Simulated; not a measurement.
Results of a calculation; reference values are marked as such.
All-electron atom: Ge3+ in [Ar] 3d10 4s1.

Level of theory: scalar-relativistic Kohn-Sham, PW91, spin-polarised, spherical densities, finite nucleus; open shells are filled with parallel spins first; Fermi nuclear charge, rms radius 4.0742 fm (a radial shooting solver on a logarithmic mesh with Libxc functionals).

Energy parts (hartree):
| part | energy |
|---|---|
| total | -2097.17936 |
| kinetic | 2135.18224 |
| electron-nucleus | -5017.85145 |
| Hartree | 864.65362 |
| exchange-correlation | -79.16377 |

Orbitals (lengths in bohr, moments of r in powers of bohr; <r^-3> diverges for s and p1/2; r(90%) holds 90 % of the orbital's charge):
orbital,occ.,eigenvalue (hartree),<1/r>,<r>,r(90%),<r^-3>
1s up,1,-404.1619,32.38,0.04700,0.0840,-
1s down,1,-404.1588,32.38,0.04700,0.0840,-
2s up,1,-51.67516,7.107,0.2100,0.325,-
2s down,1,-51.67389,7.106,0.2100,0.325,-
2p up,3,-45.32512,6.969,0.1837,0.300,995.2
2p down,3,-45.32355,6.969,0.1837,0.300,995.2
3s up,1,-7.44460,2.283,0.6243,0.934,-
3s down,1,-7.44028,2.284,0.6238,0.933,-
3p up,3,-5.50393,2.130,0.6468,0.995,134.6
3p down,3,-5.49845,2.132,0.6458,0.992,134.9
3d up,5,-2.32794,1.791,0.7273,1.23,14.29
3d down,5,-2.31728,1.799,0.7218,1.22,14.42
4s up,1,-1.51802,0.7134,1.843,2.70,-
4s down,0,-1.46319,0.7129,1.842,2.69,-
4p up,0,-1.13371,0.6076,2.139,3.17,12.33
4p down,0,-1.07905,0.6092,2.126,3.12,12.33
4d up,0,-0.63733,0.4269,3.039,4.48,0.9840

The highest occupied level is 4s up at -41.307 eV. The electron density at the nucleus is 3.209e+04 e/bohr^3 (large components only). The density falls to 0.001 e/bohr^3 at r = 3.03 bohr. Summed over all electrons, <r^2> = 14.70 bohr^2, which gives a Langevin (diamagnetic) susceptibility term of -11.6 x 10^-6 cm^3/mol. For comparison, the ionisation energy in NIST's Atomic Spectra Database is 45.716 eV (measured). In exact Kohn-Sham theory the highest level is minus the ionisation energy, but local and semilocal functionals leave it too shallow, through self-interaction and a potential that decays too fast; potentials with the right tail come closer.

Run on one thread of a shared host, so times are rough (Arm Neoverse V2): 0.21 s of CPU time, 0.21 s wall, 22 iterations on 2213 mesh points.
